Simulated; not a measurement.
Species: the thorium ion Th76+. Configuration: [Ne] 3s2 3p2 (the NIST ground configuration).

Calculated with a radial shooting solver on a logarithmic mesh with Libxc functionals: scalar-relativistic Kohn-Sham, BLYP, spin-polarised, spherical densities, finite nucleus; open shells are filled with parallel spins first (spin-orbit coupling, left out, can overturn this in heavy ions); Fermi nuclear charge, rms radius 5.7848 fm.

Energy parts (eV):
part                       energy
total                  -511260.33
kinetic                 623286.36
electron-nucleus      -1167652.65
Hartree                  38619.64
exchange-correlation     -5513.68

Orbitals (lengths in bohr, moments of r in powers of bohr; r(90%) holds 90 % of the orbital's charge):
orbital  occ.  eigenvalue (eV)       <r^4>  r(90%)
1s up       1        -117059.1   2.195e-07  0.0260
1s down     1        -117048.9   2.195e-07  0.0260
2s up       1        -27217.53  0.00002889  0.0913
2s down     1        -27209.84  0.00002885  0.0913
2p up       3        -23939.31  0.00002518  0.0882
2p down     3        -23928.79  0.00002514  0.0882
3s up       1        -11007.81   0.0007880   0.207
3s down     1        -10972.86   0.0007902   0.208
3p up       2        -10059.94   0.0008476   0.212
3p down     0        -10025.37   0.0008508   0.212
3d up       0        -9400.682   0.0005670   0.193
3d down     0        -9372.007   0.0005669   0.193
4s up       0        -5862.204    0.008907   0.377
4s down     0        -5857.746    0.009103   0.380

The highest occupied level is 3p up at -10059.9 eV. The electron density at the nucleus is 5.721e+06 e/bohr^3 (large components only).

The calculation behind this needed 0.12 s (wall time) on one thread (processor not recorded).
